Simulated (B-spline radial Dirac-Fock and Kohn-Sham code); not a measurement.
## Subshell photoionisation cross sections of Rf²⁺ against photon energy

System: the Rf²⁺ ion in the configuration [Rn] 5f14 7s2 (predicted ground configuration).

Level of theory: Dirac-Hartree-Slater photoionisation with all multipoles and Dirac-Fock thresholds; a radial finite-basis atomic code. Values are in kb; a dash marks an energy below the computed threshold.

```tsv
hν (eV)	1s	3d5/2	4s	4p1/2	4p3/2
2900	–	–	11.9	10.7	53.4
3990	–	–	7.96	8.67	31.8
4620	–	–	6.48	7.52	24.6
5020	–	–	5.76	6.89	21.2
6050	–	113	4.39	5.55	15.1
9460	–	30.4	2.14	2.90	6.18
9820	–	27.1	2.00	2.73	5.71
12100	–	14.0	1.41	1.93	3.64
12200	–	13.7	1.39	1.90	3.58
23800	–	1.47	0.406	0.531	0.750
24300	–	1.36	0.390	0.509	0.712
25300	–	1.18	0.360	0.468	0.644
110000	–	0.00531	0.0158	0.0146	0.0113
```

At 110000 eV the multipoles beyond E1 give 56.6 % of 3d5/2, 7.9 % of 4s, 24.3 % of 4p1/2, 32.8 % of 4p3/2.

Run: 12 s of CPU time on 1 thread of Neoverse-N1 (shared host), peak memory 0.48 GiB.
